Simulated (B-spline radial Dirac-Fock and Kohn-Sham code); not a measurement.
X-ray scattering factor of Cm⁸⁵⁺

System: Cm⁸⁵⁺ in the configuration 1s2 2s2 2p6 3s1.

Input of the calculation (task.json; shells as n, l, electrons):

```json
{"items": [{
  "Z": 96,
  "q": 85,
  "cfg": [[1, 0, 2], [2, 0, 2], [2, 1, 6], [3, 0, 1]],
  "A": 247,
  "rrms": 5.8153,
  "do": ["scatter"],
  "s": [0.0, 0.09, 0.11, 0.13, 0.16, 0.2, 0.25, 0.31, 0.38, 0.47, 0.58, 0.71, 0.88, 1.09, 1.34, 1.66, 2.04, 2.52, 3.12, 3.85, 4.75, 5.86, 7.24],
  "pz": [0, 0.1, 0.2, 0.3, 0.4, 0.5, 0.6, 0.8, 1.0, 1.2, 1.4, 1.6, 1.8, 2.0, 2.5, 3.0, 4.0, 5.0, 7.0, 10.0, 15.0, 20.0, 30.0, 40.0, 60.0, 100.0],
  "hv_scatter": [1000, 2000, 5000, 20000, 30000, 50000, 100000, 1000000]
}]}
```

Launch: `python xray_run.py task.json out`

Calculated with a radial B-spline solver, using relativistic Hartree-Fock (Dirac-Fock) wave functions, averaged over the configuration. f₀ is the Fourier transform of the spherical electron density, S the Waller-Hartree incoherent function, and s = sin θ/λ.

```tsv
s (Å⁻¹)	f₀	S
0	11.000	0.000
0.09	10.997	0.004
0.11	10.996	0.006
0.13	10.995	0.008
0.16	10.992	0.012
0.2	10.987	0.019
0.25	10.980	0.030
0.31	10.969	0.046
0.38	10.954	0.070
0.47	10.929	0.106
0.58	10.893	0.159
0.71	10.840	0.236
0.88	10.757	0.355
1.09	10.632	0.528
1.34	10.455	0.763
1.66	10.189	1.096
2.04	9.827	1.516
2.52	9.320	2.053
3.12	8.646	2.706
3.85	7.820	3.469
4.75	6.850	4.374
5.86	5.768	5.412
7.24	4.611	6.519
```

f₀ starts at the number of electrons, 11, and has fallen to half at s ≈ 6.18 Å⁻¹. The sum of ⟨r²⟩ over the electrons is 0.04368 bohr².
